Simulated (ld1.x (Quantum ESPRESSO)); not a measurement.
**PBE ultrasoft dataset for Hf, scalar-relativistic all-electron reference.**

| Item | Value |
| --- | --- |
| Element | hafnium (Hf) |
| Generator | ld1.x (Quantum ESPRESSO) 7.5 |
| Type | ultrasoft |
| Functional | PBE |
| Relativity | scalar-relativistic |
| Frozen core | [Xe] 4f14 |
| Valence charge | 4 |
| Reference configuration | 5d2 6s2 6p0 |
| Partial waves | 6s (bound): rcut 2.65, rcutus 3.40 bohr; 6s channel at 0.3 Ry: rcut 2.65, rcutus 3.40 bohr; 6p (bound, empty): rcut 3.95, rcutus 4.25 bohr; 6p channel at 2.75 Ry: rcut 3.95, rcutus 4.25 bohr; 5d (bound): rcut 0.50, rcutus 0.65 bohr; 5d channel at 3.4 Ry: rcut 0.50, rcutus 0.65 bohr |
| Local potential | all-electron potential smoothed inside 3.30 bohr (lloc = -1) |
| Core correction | Bessel-smoothed model core inside 0.50 bohr |
| Augmentation charge | PSQ, inside the norm-conserving radii |

All-electron outer shells of the reference configuration (PBE, scalar-relativistic, ld1.x):

```csv
shell,level (eV),outermost node (bohr),outermost maximum (bohr)
5p,-35.57,0.60,1.16
4f,-16.83,–,0.45
6s,-5.11,1.37,2.89
5d,-2.69,0.67,1.69
6p,-1.40,1.66,4.05
```

(1) Is a potential produced?

## Answers

(1) No. ld1.x (Quantum ESPRESSO) 7.5 stopped with "run_pseudo: Errors in PS-KS equation": the pseudo-atom solver did not find the valence states with the expected number of nodes, which is the usual sign of a ghost state. The 5d radius of 0.65 bohr lies inside the outermost node of the all-electron wave at 0.67 bohr. Before that it printed "Warning: n=3, l=2 expected 0 nodes, found 1".

Timing: the run behind this lasted 0.64 s of wall time on one thread (processor not recorded).
